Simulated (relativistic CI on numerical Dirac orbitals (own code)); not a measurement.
Level scheme of Sg24+

These numbers are calculated, not measured: Dirac-Coulomb-Breit CI, separate exchange-only KLI orbitals for each configuration, model QED (radiative potential, 1s self-energy scaled to tabulated hydrogen-like ionisation energies), unscaled Slater integrals (own radial code, finite nucleus).

Configurations in the expansion (outside the closed core [Xe] 4f14): 5d10 5f2 6s2, 5d10 5f3 6s, 5d10 5f2 6s 6p, 5d10 5f 6s2 6p, 5d10 5f2 6s 6d, 5d10 5f 6s2 5g, 5d10 5f 6s 6p2, 5d9 5f3 6s2, 5d10 5f3 6d, 5d10 5f2 6s 6f, 5d10 5f 6s2 6d, 5d10 5f3 5g, 5d10 6s2 6p 6d, 5d10 6s2 5g 6p, 5d10 5f2 6p 6d, 5d10 5f2 6s 5g, 5d10 5f2 5g 6p, 5d10 5f 6s2 7s, 5d10 5f2 6s 7s, 5d10 5f 6s 6p 6f, 5d10 5f 6s 6d2, 5d10 5f3 6g, 5d10 6s2 6p 6g, 5d10 5f4, 5d9 5f5. Double excitations out of closed p, d and f shells are left out; levels of such configurations are missing from the list, as are those of other unlisted configurations, and high levels can miss mixing partners.

The lowest level is 5d10 5f2 6s2 3H_4, with 81 % of that term; Hund's rules for 5d10 5f2 6s2 give 3H with J = 4, in agreement.

```tsv
No.	Configuration	Term	J	E (eV)	%	Lifetime (s)
1	5d10 5f2 6s2	3H	4	0.0000	81	
2	5d10 5f2 6s2	3F	2	1.8033	74	3.05e+02
3	5f3(4I°) 6s	5I°	4	2.4880	74	1.50e-03
4	5f3(4I°) 6s	5I°	5	3.7376	47	8.43e-04
5	5d10 5f2 6s2	3H	5	5.0862	99	6.38e-04
6	5f3(4F°) 6s	5F°	1	5.9148	53	
7	5d10 5f2 6s2	1G	4	6.0870	44	3.86e-04
8	5d10 5f2 6s2	3F	3	6.1645	99	1.07e-03
9	5f3(4F°) 6s	5F°	2	6.4493	32	
10	5d10 5f2 6s2	3P	0	6.7781	80	3.89e-02
11	5f3(4I°) 6s	5I°	6	7.4160	79	6.95e-04
12	5f3(4G°) 6s	5G°	2	7.7344	62	2.19e-02
13	5f3(4I°) 6s	5I°	5	8.0477	46	3.27e-04
14	5d10 5f2 6s2	3H	6	8.2105	61	2.84e-03
15	5f3(4G°) 6s	5G°	3	8.4186	32	4.90e-05
16	5d10 5f2 6s2	3P	2	8.8583	46	4.70e-04
17	5f3(2G°) 6s	3G°	4	9.4164	33	7.47e-05
18	5f3(4S°) 6s	5S°	2	9.7253	35	8.44e-05
19	5f3(4I°) 6s	5I°	7	9.7822	66	2.94e-03
20	5f3(4F°) 6s	5F°	3	9.8802	48	4.54e-05
21	5f3(4I°) 6s	3I°	5	9.9083	41	6.81e-05
22	5d10 5f2 6s2	3P	1	10.1273	99	1.17e-04
23	5f3(4F°) 6s	5F°	4	11.0391	43	3.07e-05
24	5f3(2K°) 6s	3K°	6	11.0718	53	1.39e-04
25	5f3(4F°) 6s	5F°	1	11.2089	28	9.70e-06
26	5f3(4F°) 6s	3F°	2	11.3618	32	8.03e-06
27	5f3(4I°) 6s	5I°	8	11.4950	43	1.53e-02
28	5f3(4G°) 6s	5G°	4	11.6320	61	9.75e-05
29	5d10 5f2 6s2	3F	4	11.6487	58	2.59e-04
30	5f3(2G°) 6s	3G°	3	11.6809	57	3.07e-05
31	5d10 5f2 6s2	1I	6	12.0914	61	3.48e-04
32	5d10 5f4	5I	4	12.2024	57	3.64e-04
33	5f3(4G°) 6s	5G°	3	12.4170	26	2.33e-05
34	5f3(4D°) 6s	5D°	0	12.4577	64	9.69e-04
35	5f3(2L°) 6s	3L°	7	12.8726	43	9.77e-04
36	5f3(4D°) 6s	5D°	2	12.9422	48	1.96e-05
37	5f3(4G°) 6s	5G°	5	13.0014	31	8.17e-06
38	5f3(2H°) 6s	3H°	6	13.0177	39	1.05e-05
39	5f3(4D°) 6s	5D°	1	13.1072	46	3.29e-05
40	5f3(4G°) 6s	3G°	3	13.7225	49	1.01e-05
41	5f3(2K°) 6s	1K°	7	13.9533	31	1.50e-04
42	5f3(2I°) 6s	3I°	5	14.1481	44	1.07e-05
43	5f3(4D°) 6s	3D°	1	14.2790	58	1.78e-06
44	5f3(4D°) 6s	3D°	2	14.3662	32	1.05e-05
45	5f3(4I°) 6s	3I°	6	14.5839	44	2.70e-04
46	5d10 5f2 6s2	3P	2	14.6362	50	6.82e-05
47	5f3(2H°) 6s	3H°	4	14.9419	40	3.59e-06
48	5d10 5f4	3F	2	14.9793	32	9.22e-05
49	5f3(2H°) 6s	3H°	5	15.0710	39	3.30e-05
50	5f3(4F°) 6s	5F°	4	15.3416	32	1.70e-05
51	5f3(4I°) 6s	5I°	8	15.4034	42	8.53e-04
52	5d10 5f4	5I	5	15.8022	80	3.41e-04
53	5f3(2H°) 6s	3H°	6	15.9657	60	3.30e-05
54	5f3(2D°) 6s	3D°	3	16.1689	32	5.26e-06
55	5f3(2D°) 6s	3D°	2	16.1970	31	7.92e-06
56	5f3(4G°) 6s	3G°	4	16.5061	32	1.13e-05
57	5f3(2H°) 6s	1H°	5	16.7847	41	1.60e-05
58	5f3(4I°) 6s	3I°	7	16.8559	50	5.71e-04
59	5f3(4S°) 6s	3S°	1	16.9601	38	5.39e-06
60	5f3(4D°) 6s	5D°	4	17.0191	66	4.49e-05
61	5f3(4F°) 6s	3F°	3	17.3712	44	8.36e-06
62	5f3(2P°) 6s	3P°	0	17.3904	64	1.69e-05
63	5f3(4G°) 6s	5G°	6	17.4498	41	4.20e-06
64	5d10 5f4	5I	4	17.6761	25	4.67e-05
65	5f3(2H°) 6s	3H°	5	17.7264	29	4.02e-06
66	5d10 5f4	5I	6	17.7414	55	3.11e-04
67	5d10 5f4	5F	1	17.9024	67	5.16e-05
68	5f3(2D°) 6s	1D°	2	18.0834	39	3.55e-06
69	5f3(2D°) 6s	3D°	1	18.3478	30	2.81e-06
70	5f3(2I°) 6s	3I°	7	18.3704	86	4.34e-06
```

Energies count from the lowest computed level; ° marks odd parity; lifetimes are radiative, by E1, M1, E2, M2, E3 decay to levels of this space only; some are left blank where a channel outside the calculation adds to the decay or the decay crosses a small, uncertain gap. Percentages are summed over parent terms; the parents shown are those of the largest component, closed shells are left out there.

The mean weight of the leading LS term, summed over parents, in these 70 levels is 50 %, and that of the leading jj configuration (from the same eigenvectors) 86 %, so jj coupling describes them better and the LS labels are nominal.

At this charge transitions that keep the count of f electrons are usually good to a few per cent. Terms inside the open d or f shell come out 10 to 20 % too wide with unscaled integrals. Levels that differ in their count of f electrons can be misplaced by several ten thousand cm⁻¹, since the correlation energy of f electrons is missing or only estimated; rates across such gaps can be off by orders of magnitude.

LS names give the leading component of a level, which can be under half, so a name can repeat, a term be missing and a line seem to break the LS rules.

The calculation behind this took 8.3 s on one thread of AMD EPYC 9R45 (Zen 5). The host was shared with other jobs, which can slow a run.
